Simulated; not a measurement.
Input:

Input:
```yaml
crystal:
  periodic: [false, false, false]
  atoms:
    - {symbol: B, position_ang: [-0.96009521, 0.13120463, -0.01370137]}
    - {symbol: N, position_ang: [0.63504834, -0.13477306, -0.03981207]}
    - {symbol: H, position_ang: [-1.21385758, 1.20242986, -0.47732170]}
    - {symbol: H, position_ang: [-1.43957867, -0.29568526, 0.99363338]}
    - {symbol: H, position_ang: [0.83054334, -1.10846828, 0.17477974]}
    - {symbol: H, position_ang: [1.17231349, 0.43494880, 0.62287371]}
    - {symbol: H, position_ang: [1.00571709, 0.05416318, -0.96677382]}
basis:
  gaussian:
    orbitals: def2-TZVPD
hamiltonian:
  xc: {name: B2PLYP}
magnetization: {spin_polarized: true, initial_magnetization: 1}
correlation: {electrons: outside_noble_gas}
```

**Question.** What final total energy does it print?

**Answer.** -82.49333 Eh (B2PLYP/def2-TZVPD). The basis has 119 functions.

It need not be the lowest isomer of its formula.
